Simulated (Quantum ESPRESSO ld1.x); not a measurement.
Results of a calculation; reference values are marked as such.
Question: The mean radii <r> (bohr) of the occupied orbitals of an atom or ion are listed with their occupations. Code: ld1.x of Quantum ESPRESSO 7.5. Model: Dirac Kohn-Sham, PBEsol, spin-unpolarised, spherical densities, point nucleus.

| orbital | occ. | <r> |
|---|---|---|
| 1s1/2 | 2 | 0.01177 |
| 2s1/2 | 2 | 0.04854 |
| 2p1/2 | 2 | 0.03876 |
| 2p3/2 | 4 | 0.05032 |
| 3s1/2 | 2 | 0.1271 |
| 3p1/2 | 2 | 0.1188 |
| 3p3/2 | 4 | 0.1394 |
| 3d3/2 | 4 | 0.1196 |
| 3d5/2 | 6 | 0.1255 |
| 4s1/2 | 2 | 0.2739 |
| 4p1/2 | 2 | 0.2708 |
| 4p3/2 | 4 | 0.3099 |
| 4d3/2 | 4 | 0.3030 |
| 4d5/2 | 6 | 0.3141 |
| 4f5/2 | 6 | 0.2956 |
| 4f7/2 | 8 | 0.3008 |
| 5s1/2 | 2 | 0.5488 |
| 5p1/2 | 2 | 0.5629 |
| 5p3/2 | 4 | 0.6360 |
| 5d3/2 | 4 | 0.6766 |
| 5d5/2 | 6 | 0.6977 |
| 6s1/2 | 2 | 1.028 |
| 5f5/2 | 3 | 0.7901 |

Name the element and its charge. Open shells, if any, fill j = l - 1/2 first.

Answer: Z = 101, mendelevium, charge +18: Md18+ in [Hg] 5f3. The 1s radius gives Z: for a bare nucleus <r> = (2 gamma + 1)/(2Z) with gamma = sqrt(1 - (Z/c)^2), 0.01164 bohr for Z = 101, and screening makes it slightly larger (0.01177 here). The occupations add up to 83, and the charge is Z minus that.

The run behind this took 2.3 s of wall time on one thread (processor not recorded).
